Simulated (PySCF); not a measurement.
A PySCF script (with the pyscf-properties extension) for the NMR shieldings of `CN[Si@H](C)[N]([AlH2])C[SiH3]`, C3H15AlN2Si2, on a GFN2-xTB geometry:

```python
import basis_set_exchange as bse
import numpy as np
from pyscf import gto, dft
from pyscf.prop import nmr

atoms = """
C    -2.852909    1.719268   -0.540900
N    -1.515515    1.300215   -0.195491
Si   -0.888452   -0.257243   -0.579055
C    -1.560225   -1.753978    0.398940
N     0.772553   -0.338085   -0.096547
Al    1.156144   -1.710930    1.023142
C     1.720508    0.651872   -0.607216
Si    3.262663    0.614317    0.495123
H    -3.125990    1.263390   -1.489585
H    -3.593493    1.419662    0.208673
H    -2.890376    2.804292   -0.649946
H    -1.201674    1.731103    0.662479
H    -1.126378   -0.407194   -2.021635
H    -1.374485   -1.616067    1.468757
H    -2.621936   -1.932057    0.262490
H    -1.027593   -2.659438    0.098016
H     1.557125   -3.105200    0.483915
H     1.167615   -1.457638    2.550246
H     1.974238    0.423158   -1.648851
H     1.252799    1.640202   -0.618356
H     4.410886    1.206424   -0.200029
H     3.000042    1.315331    1.756082
H     3.499701   -0.824421    0.795704
"""
names = dict.fromkeys(["C", "N", "Si", "Al", "H"], "pcSseg-1")
basis = {el: gto.basis.parse(bse.get_basis(n, elements=[el], fmt="nwchem")) for el, n in names.items()}
mol = gto.M(atom=atoms, basis=basis, charge=0, verbose=0)
mf = dft.RKS(mol, xc="PBE0")
mf.grids.level = 2
mf.grids.alignment = dft.numint.BLKSIZE   # the property module wants whole blocks of grid points
mf.conv_tol = 1e-9
mf.kernel()

calc = nmr.RKS(mf)   # GIAO
C = mf.mo_coeff
Co = C[:, mf.mo_occ > 0]
resp = mf.gen_response(singlet=True, hermi=2)
def vind(x):   # induced exchange potential for any number of trial vectors
    d = np.einsum("pi,xij,qj->xpq", C, 2 * x.reshape(-1, C.shape[1], Co.shape[1]), Co, optimize=True)
    return np.einsum("xpq,pi,qj->xij", resp(d - d.transpose(0, 2, 1)), C, Co, optimize=True).ravel()
mo1, _ = nmr.rhf.solve_mo1(calc, with_cphf=vind)
sigma = calc.kernel(mo1)
for i, s in enumerate(sigma):   # ppm
    w = np.linalg.eigvalsh((s + s.T) / 2)
    print("%2d %-2s iso %8.1f  s11 %8.1f  s22 %8.1f  s33 %8.1f" % (i, mol.atom_pure_symbol(i), w.mean(), *w))
```

**Question.** What are the results?

**Answer.** 
```
 0 C  iso    157.9  s11    132.6  s22    153.7  s33    187.3
 1 N  iso    237.3  s11    202.3  s22    229.7  s33    279.9
 2 Si iso    372.7  s11    348.0  s22    355.0  s33    415.0
 3 C  iso    190.1  s11    178.0  s22    186.2  s33    206.1
 4 N  iso    229.0  s11    194.8  s22    221.3  s33    271.0
 5 Al iso    366.0  s11    339.1  s22    374.8  s33    384.0
 6 C  iso    157.4  s11    132.9  s22    145.2  s33    194.2
 7 Si iso    407.7  s11    359.5  s22    402.5  s33    461.1
 8 H  iso     29.1  s11     25.1  s22     27.2  s33     35.0
 9 H  iso     28.9  s11     23.0  s22     27.3  s33     36.4
10 H  iso     28.8  s11     23.2  s22     26.7  s33     36.5
11 H  iso     31.7  s11     22.6  s22     32.0  s33     40.4
12 H  iso     26.7  s11     23.6  s22     24.8  s33     31.6
13 H  iso     31.7  s11     27.9  s22     30.4  s33     36.8
14 H  iso     31.0  s11     26.3  s22     28.2  s33     38.5
15 H  iso     31.4  s11     26.8  s22     30.2  s33     37.2
16 H  iso     26.7  s11     23.6  s22     24.7  s33     32.0
17 H  iso     26.7  s11     23.9  s22     24.6  s33     31.6
18 H  iso     28.7  s11     23.3  s22     27.1  s33     35.7
19 H  iso     28.4  s11     22.7  s22     29.6  s33     33.0
20 H  iso     27.4  s11     24.1  s22     24.6  s33     33.4
21 H  iso     27.3  s11     24.2  s22     25.9  s33     31.7
22 H  iso     27.9  s11     24.3  s22     27.7  s33     31.7
```

These numbers come from an equivalent density-fitted implementation of the same equations, which agrees with the script to about 0.01 ppm for H and up to a few tenths of a ppm for heavy atoms, so last digits may differ.

Size and cost of the density-fitted run: 232 basis functions, 61 s wall time on 1 thread of an Arm Neoverse V1, shared host; peak memory 1.1 GiB.
